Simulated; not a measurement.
Geometry optimisation, RKS LDA/cc-pVDZ.

Input:

```yaml
crystal:
  periodic: [false, false, false]
  atoms:
    - { symbol: B, position_ang: [0.0, 0.0, 0.0] }
    - { symbol: H, position_ang: [0.0, 0.0, 1.54] }
    - { symbol: F, position_ang: [1.1431, 0.0, -0.66] }
    - { symbol: Cl, position_ang: [-1.6108, 0.0, -0.93] }
    - { symbol: "N", position_ang: [-0.2369, -1.7396, 0.5833] }
    - { symbol: H, position_ang: [-0.6522, -2.4652, -0.0683] }
    - { symbol: H, position_ang: [0.0425, -2.0107, 1.5692] }
    - { symbol: H, position_ang: [-0.1212, -0.8896, 1.5631] }
basis:
  gaussian: { orbitals: cc-pVDZ }
hamiltonian:
  xc: lda
relax:
  f_tol: 0.15
  max_steps: 25
  restrain:
    - { distance: [0, 4], at: 1.55, k: 30.0 }
    - { distance: [7, 1], at: 0.66, k: 30.0 }
    - { distance: [0, 1], at: 2.39, k: 30.0 }
    - { distance: [7, 4], at: 2.26, k: 30.0 }
```

Launched with:

```bash
$ dft run input.yaml --threads 1 --pin off --max-ram 2048MiB --backend cpu --events-out ev --progress --plain --runs-dir out
```

Task: Where does it end, and by what steps?

Result: The forces met the threshold. The restraints hold the end off the free minimum. After 12 steps the energy has fallen by 4.626 eV (the restraints' own energy left out); H7 moved furthest, 1.17 Å.

```tsv
step	energy less start (eV)	largest force component (eV/Å)	accepted
0	0.0000	5.492	yes
1	-0.9066	6.894	yes
2	-2.0830	6.326	yes
3	-3.4574	3.569	yes
4	-4.1071	3.314	yes
5	-4.3835	2.162	yes
6	-4.4741	1.709	yes
7	-4.5785	2.342	yes
8	-4.6163	2.493	yes
9	-4.6262	2.357	no
10	-4.6245	2.447	yes
11	-4.6241	2.349	yes
12	-4.6262	2.365	yes
```

```xyz
8
Properties=species:S:1:pos:R:3
B -0.042 -0.609 -0.246
H -0.198 0.449 1.897
F 1.136 0.009 -0.279
Cl -1.453 0.187 -0.934
N -0.162 -1.947 0.339
H -1.031 -2.479 0.290
H 0.661 -2.450 0.683
H -0.346 -0.265 1.849
```

Run time: 25 s on 1 thread of Arm Neoverse V2, with other jobs on the host, peak memory 0.14 GiB.
